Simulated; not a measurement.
PBE against PBE0 for Al(Et)2 (SMILES C[CH2][Al][CH2]C), multiplicity 2. Each level is taken at its own relaxed geometries (where no basis is named, def2-TZVP; DFT functionals carry a dispersion term only where D3 is named).

The structure compared is the lowest at PBE0 among those that both levels reach and that pass the checks made (modes over 15 cm⁻¹, clear bonding, no singlet with degenerate open orbitals and, where defined, T1 under 0.022 for singlets or 0.03 for open shells and <S²> within 0.1 of the pure value). Its geometry at PBE0:

```xyz
15

Al     0.4024     0.6315    -1.0397
C      1.1640    -0.6106     0.3054
C      2.6620    -0.8940     0.2734
H      0.5928    -1.5451     0.2008
H      0.8671    -0.2107     1.2859
H      3.2471     0.0195     0.4104
H      2.9701    -1.3235    -0.6837
H      2.9680    -1.5950     1.0567
C     -1.5502     0.9883    -0.9902
C     -2.2637     0.5909     0.3021
H     -1.9796     0.4468    -1.8454
H     -1.7223     2.0464    -1.2198
H     -1.8861     1.1504     1.1627
H     -2.1294    -0.4699     0.5311
H     -3.3421     0.7752     0.2502
```
Charge 0, spin multiplicity 2.

```
quantity                                                                                                                      PBE   PBE0  PBE − PBE0
--------------------------------------------------------------------------------------------------------------------------  -----  -----  ----------
C[CH2][Al][CH2]C (C2) above C[CH2][Al][CH2]C (C1) [another conformation, C–Al–C–C torsions 48° against 16/180°] (kcal/mol)    0.5    0.5         0.0
mean C–Al bond (Å)                                                                                                          2.001  1.984      +0.016
mean C–C bond (Å)                                                                                                           1.535  1.527      +0.008
mean C–H bond (Å)                                                                                                           1.103  1.096      +0.007
highest mode (cm⁻¹)                                                                                                          3025   3107         -82
harmonic zero-point energy (kcal/mol)                                                                                       77.83  80.23       -2.40
```

Energy differences are electronic, without zero-point terms. The ab initio and DFT runs are unrestricted. Only some starts were tried; other isomers or loose complexes may lie lower. Modes are matched by rank, not by symmetry. 

PBE0 is itself an approximate functional, so these are differences between two approximations. Differences are taken before rounding.
Like structures have the same bonds, angles within 12° and torsions within 30°; open shells and d-metal species must also agree within 0.045 Å and 12 % in the top mode, and such a diatomic may not be both longer by over 0.015 Å and stiffer by over 3 % at one level, to screen out the grossest mismatches of electronic state.
Bonds are judged by distance (1.2 times the sum of covalent radii, 1.32 for bridging hydrogen, 1.5 where pieces are held stiffly; atoms across a flat four-ring of two O, N, S or halogen bridges, and doubly bridged s-block atoms, are not joined).
